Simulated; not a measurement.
Values are calculated unless marked as measured or tabulated.
Tc2+, configuration [Kr] 4d4 5s1 (not the ground configuration).

Level of theory: Dirac Kohn-Sham, PW91, spin-unpolarised, spherical densities, finite nucleus; open shells fill j = l - 1/2 first; Fermi nuclear charge, rms radius 4.4112 fm (a radial shooting solver on a logarithmic mesh with Libxc functionals).

Energy parts (eV):
total: -116626.271
kinetic: 121145.857
electron-nucleus: -280976.331
Hartree: 46703.370
exchange-correlation: -3499.166

Orbitals (lengths in bohr, moments of r in powers of bohr):
orbital,occ.,eigenvalue (eV),<r^2>,<r^4>
1s1/2,2,-20881.15,0.001586,6.519e-06
2s1/2,2,-2996.480,0.02632,0.001196
2p1/2,2,-2765.074,0.01983,0.0007907
2p3/2,4,-2646.767,0.02118,0.0008902
3s1/2,2,-539.0276,0.1976,0.06036
3p1/2,2,-450.0774,0.1948,0.06188
3p3/2,4,-430.2886,0.2049,0.06825
3d3/2,4,-272.8481,0.1892,0.06887
3d5/2,6,-269.0436,0.1923,0.07108
4s1/2,2,-93.6853,1.254,2.365
4p1/2,2,-67.5250,1.490,3.477
4p3/2,4,-64.5145,1.566,3.844
4d3/2,4,-25.8448,2.856,14.91
4d5/2,0,-25.5116,2.908,15.45
5s1/2,1,-19.9888,8.525,107.5

The highest occupied level is 5s1/2 at -19.989 eV. The configuration is held as typed, so some empty levels lie below it. The electron density at the nucleus is 1.002e+05 e/bohr^3. Summed over all electrons, <r^2> = 35.40 bohr^2, which gives a Langevin (diamagnetic) susceptibility term of -28 x 10^-6 cm^3/mol. The density falls to 0.001 e/bohr^3 at r = 3.93 bohr.

Run time: the calculation behind this took 0.12 s on one thread (processor not recorded).
